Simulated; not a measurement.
Input (CCSD(T)/STO-3G):

Input:
```yaml
crystal:
  periodic: [false, false, false]
  atoms:
    - {symbol: Ga, position_ang: [-0.00000000, -0.00000000, -0.79294171]}
    - {symbol: Cl, position_ang: [0.00000000, 0.00000000, 1.44595253]}
basis:
  gaussian:
    orbitals: STO-3G
magnetization: {spin_polarized: false}
correlation: {method: ccsd_t, electrons: outside_noble_gas}
```

End of the output:

```
mean field evaluation 128: about -64095.7486 eV, gradient 3.2e-1 eV
mean field evaluation 160: about -64095.7440 eV, gradient 6.8e-1 eV
mean field evaluation 192: about -64095.7093 eV, gradient 4.6e-6 eV
mean field -64095.75527816 eV, -2355.4755608090 hartree, gradient 6.4e-6 eV, S^2 0.000000; 13 other end points of the search recorded, 0 dependent functions left out; unrestricted orbitals would lower it
mean field evaluation 224: about -64095.7361 eV, gradient 2.2e-1 eV
mean field evaluation 256: about -64095.7093 eV, gradient 1.9e-4 eV
mean field evaluation 288: about -64099.0947 eV, gradient 7.6e-3 eV
mean field evaluation 320: about -64095.5535 eV, gradient 9.5e-1 eV
mean field evaluation 352: about -64099.0918 eV, gradient 5.1e-2 eV
mean field evaluation 384: about -64099.0790 eV, gradient 1.1e-4 eV
mean field evaluation 416: about -64095.7093 eV, gradient 1.9e-4 eV
mean field evaluation 448: about -64095.7093 eV, gradient 6.3e-7 eV
determinant -64095.75527816 eV, -2355.4755608090 hartree, with singles and doubles -64096.79772187 eV, -2355.5138699087 hartree
determinant -64095.70932384 eV, -2355.4738720191 hartree, with singles and doubles -64096.75231048 eV, -2355.5122010708 hartree
determinant -64095.63896948 eV, -2355.4712865440 hartree, with singles and doubles -64096.70721851 eV, -2355.5105439717 hartree
determinant -64095.75527816 eV, -2355.4755608090 hartree, with singles and doubles -64096.79760560 eV, -2355.5138656358 hartree
determinant -64095.70932384 eV, -2355.4738720191 hartree, with singles and doubles -64096.75219937 eV, -2355.5121969877 hartree
determinant -64095.63896948 eV, -2355.4712865440 hartree, with singles and doubles -64096.70709654 eV, -2355.5105394894 hartree
determinant -64095.70932384 eV, -2355.4738720191 hartree, with singles and doubles -64096.75231045 eV, -2355.5122010699 hartree
determinant -64095.70932384 eV, -2355.4738720191 hartree, with singles and doubles -64096.75219937 eV, -2355.5121969876 hartree
mean field evaluation 480: about -64095.7455 eV, gradient 1.1e-2 eV
unrestricted determinant -64099.09473676 eV, -2355.5982836490 hartree, S^2 1.0042
19 core orbitals not correlated, not the lowest: weight in the atoms' cores, before any rotation towards them, 0.646 or more for the frozen orbitals, at most 0.451 for the correlated occupied ones
reference -64095.75527816 eV, -2355.4755608090 hartree; 5, 5 occupied and 3, 3 virtual orbitals, 268 factors
second order -0.71655946 eV of doubles, -0.00000000 eV of singles
coupled cluster: 0.04 GiB planned
cycle   1  -1.04232814 eV  change   -7.0e-7 eV  update   1.0e-6
perturbative correction -0.04222505 eV, -0.0015517418 hartree
WARN: the method's energy lies above the unrestricted determinant's, so it is not that of the lowest state
Total energy: -64096.83983134 eV, -2355.5154174032 hartree
```

The program attaches cautions to this result: above unrestricted.
